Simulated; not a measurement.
`COB(N)N` → B• + C• + 7 H• + 2 N• + O•  (atomization)

Computed with an electronic-structure code on PBE0-D4/def2-TZVP structures; ΔE is electronic, products minus reactants. CBS: MP2 limit from def2 TZ/QZ plus the TZ coupled-cluster correction, frozen cores. This one scheme is used for every species, atoms too. Functionals use def2-TZVPP. B3LYP here is the variant with VWN-RPA as its local correlation; programs differ in this. Open shells (•) are unrestricted, without spin–orbit coupling. Spin–orbit coupling would lower the free atoms: a little for B, C, O. One conformer a species, not always the lowest.

`COB(N)N`:

Z-matrix (Å, degrees):
```
C
O 1 1.399
H 1 1.097 2 111.9
H 1 1.091 2 108.2 3 118.9
H 1 1.097 2 111.9 3 -122.2
B 2 1.381 1 120.8 3 61.2
N 6 1.416 2 116.1 1 179.9
N 6 1.420 2 121.8 1 -0.1
H 7 1.003 6 121.0 2 -0.1
H 7 1.002 6 124.4 2 180.0
H 8 1.002 6 123.4 2 0.2
H 8 1.003 6 123.0 2 179.9
```

| level | ΔE (kcal/mol) |
| --- | --- |
| B97M-V | 1131.0 |
| B2PLYP | 1123.0 |
| PBE | 1152.9 |
| B3LYP | 1129.8 |

Task: What does CCSD(T)/CBS give? (An estimate is asked.)

Result: Computed: +1129.0 kcal/mol. The listed levels differ from it by 2.0, -6.0, 23.9, 0.8 kcal/mol.

Task: What do rigid-rotor, harmonic-oscillator terms from PBE0-D4/def2-TZVP frequencies (298.15 K, 1 bar) make of the CCSD(T)/CBS value? (An estimate is asked.)

Result: Computed: ΔZPE = -62.9 kcal/mol, ΔH = +1078.7 kcal/mol, ΔS = 1244 J/(mol·K), ΔG = +990.0 kcal/mol. Open shells count their whole term as degenerate.

Largest T1 diagnostic among the species: 0.014.

The D4 term adds +7.2 kcal/mol with B3LYP and +3.8 kcal/mol with PBE0; it sums over pairs of atoms, weighted by their polarisabilities, and B3LYP, whose exchange is more repulsive, gets the larger term. From BLYP to BHLYP (50 % exact exchange), in def2-TZVPP and without D4, ΔE moves by −33.2 kcal/mol: exact exchange takes away binding that semilocal exchange gives to molecules.

For atomizations the MP2-based limit and the directly extrapolated one differ by several kJ/mol either way, and by 10 to 25 for some Ge, Se and Sn compounds, so smaller differences from it don't rank the levels.

Wall-clock times of runs on species here (12 atoms): PBE0-D4/def2-TZVPP single point, 1.9 s; B97M-V/def2-TZVPP single point, 7.5 s; PBE0-D4/def2-TZVP relaxation, 20 s; PBE0-D4/def2-TZVP vibrational analysis, 1.8 min; CCSD(T)/def2-TZVPP single point, 2.3 min. They ran on 4 threads of Arm Neoverse V2. The hosts were shared with other jobs. The program was a development build.
